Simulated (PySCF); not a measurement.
**One change at a time: excitation energies**

Computed, not measured: PySCF 2.14.0, density-fitted response routines, TDDFT PBE0/def2-SVPD, vertical, gas phase, core orbitals frozen in the response. Geometries: GFN2-xTB; one conformer of each isolated species. Triplets are in the Tamm–Dancoff approximation. 'Strongest' means the level of largest summed f among the lowest 8 singlets; it needn't be the same kind of state in each.

Parent: `[SiH3]CS[SiH2]O[SiH3]`, with lowest singlet excitation energy 4.98 eV, S1–T1 gap 0.39 eV, oscillator strength of the strongest level 0.03, mean static polarisability 113.6 au, LUMO energy -0.53 eV, HOMO energy -6.76 eV. Its spectrum: 4.98 eV (f 0.002); 5.94 eV (f 0.027); 6.06 eV (f 0.013); 6.43 eV (f 0.001); 6.49 eV (f 0.003).

**Question.** Order the derivatives by their lowest singlet excitation, lowest first, with the shift from the parent.
A. Si replaced by C: `[SiH3]CSCO[SiH3]`
B. Si replaced by C: `CO[SiH2]SC[SiH3]`
C. ring closed by a new Si-Si bond: `[SiH3]O[Si@@H]1[SiH2]CS1`
D. S replaced by O: `[SiH3]CO[SiH2]O[SiH3]`

**Answer.** C (shift -0.17 eV), A (shift +0.37 eV), B (shift +0.44 eV), D (shift +1.73 eV).

```
                         change                    SMILES  Δ S1 (eV)  Δ S1−T1 (eV)  Δ f (strongest)  Δ α (au)  Δ LUMO (eV)  Δ HOMO (eV)
               Si replaced by C          CO[SiH2]SC[SiH3]      +0.44         +0.06            +0.02     -10.8        +0.45        -0.08
               Si replaced by C          [SiH3]CSCO[SiH3]      +0.37         +0.03            +0.02     -11.5        +0.56        +0.17
                S replaced by O     [SiH3]CO[SiH2]O[SiH3]      +1.73         -0.19            +0.08     -17.8        +0.45        -1.12
ring closed by a new Si-Si bond  [SiH3]O[Si@@H]1[SiH2]CS1      -0.17         -0.03            +0.01      -1.4        -0.33        -0.18
```

S1 falls most with ring closed by a new Si-Si bond (-0.17 eV), and it rises most with S replaced by O (+1.73 eV). S1 is simply the lowest singlet of each species and needn't be the same kind of state throughout. Over these 4 changes the shifts of S1 and of the HOMO–LUMO gap correlate with r = 1.00.

Lowest levels of each derivative:
- `CO[SiH2]SC[SiH3]`: 5.42 eV (f 0.001); 6.03 eV (f 0.030); 6.27 eV (f 0.051)
- `[SiH3]CSCO[SiH3]`: 5.35 eV (f 0.015); 5.75 eV (f 0.025); 6.12 eV (f 0.020)
- `[SiH3]CO[SiH2]O[SiH3]`: 6.70 eV (f 0.029); 7.15 eV (f 0.007); 7.29 eV (f 0.016)
- `[SiH3]O[Si@@H]1[SiH2]CS1`: 4.81 eV (f 0.004); 5.32 eV (f 0.011); 5.52 eV (f 0.020)

Without π bonds the low states are Rydberg-like; a valence basis with one diffuse set may place them up to an eV too high.

Timing: 5 timed runs behind this (TDDFT PBE0/def2-SVPD; inputs of 14 to 16 atoms) needed 35 to 50 s of wall time each (median 43 s), on one thread of Arm Neoverse V1. The hosts were shared, so the times are rough.
